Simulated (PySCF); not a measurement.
**Does the structure fit the spectrum?**

A compound C$_{5}$H$_{8}$O$_{4}$Si gives the data below (simulated from a calculation) and was assigned the structure `O=CO[C@@H]1OCC(=O)C[SiH2]1`.

13C{1H} NMR (computed): δ 252.7 (C), 176.7 (C), 85.9 (C), 24.3 (CH3), 16.7 (CH3).

1H NMR (400 MHz, computed): δ 5.40 (s, 2H), 2.37 (s, 3H), 2.14 (s, 3H).

Theoretical values (PySCF 2.14): GFN2-xTB geometry, shielding tensors at PBE0/pcSseg-1 (GIAO). A single conformation, isolated molecule, non-relativistic Hamiltonian, rapidly exchanging positions averaged.

Scale: TMS for 1H, 13C (reference shieldings calculated alike).

(1) Compare with the shifts computed for the proposed structure, pairing carbons in order of shift.

(2) Which isomer fits?

Answers

(1) Atom-mapped SMILES (the numbers label the heavy atoms): `[O:1]=[CH:2][O:3][C@@H:4]1[O:5][CH2:6][C:7](=[O:8])[CH2:9][SiH2:10]1` (H(Xn): hydrogen on atom n).

```
atom  computed for proposal  given list  difference
  C7                  213.1       252.7       -39.6
  C2                  163.1       176.7       -13.6
  C4                   90.9        85.9        +5.0
  C6                   74.6        24.3       +50.3
  C9                   29.7        16.7       +13.0
```

The rms difference is 29.9 ppm and the largest +50.3 ppm at C6 (sp3 CH2 bonded to O, α to a carbonyl). The carbon types in order of shift don't match either: C, CH, CH, CH2, CH2 for the proposal against C, C, C, CH3, CH3 in the data. The proposal doesn't fit.

(2) `[SiH2](OC(C)=O)OC(C)=C=O`.

Carbon types of the structure: 3 × C, 2 × CH3, leaving 2 H on heteroatoms. δC 252.7: central carbon of a ketene. δC 176.7: carbonyl carbon. δC 85.9: terminal carbon of a ketene. δC 16.7: allylic methyl carbon; saturated and bonded to C and H only.

Other isomers checked: C[SiH2]C(=O)O[C@H]1CC(=O)O1 (rms 32.9 ppm).

This is the structure that produced the data.

Shifts are as computed. Against solution values, carbons near 30 ppm lie about +3 ppm off and those near 130 ppm about +5 ppm. Of 1309 compounds with measured shifts, 239 miss one by over three times the rms of a fit or turn the order of signals round; such compounds aren't used in these exercises. No couplings were computed; multiplicities are counted from neighbouring protons, with m where these are inequivalent, close in shift, in a saturated or five-membered ring or joined by F or P, and br s for small geminal =CH2 splittings.

Timing: 3 timed runs behind this (PBE0/pcSseg-1 NMR shielding; inputs of 18 atoms) took 82 to 98 s of wall time each, on one thread of Arm Neoverse N1. The hosts were shared, so the times are rough.
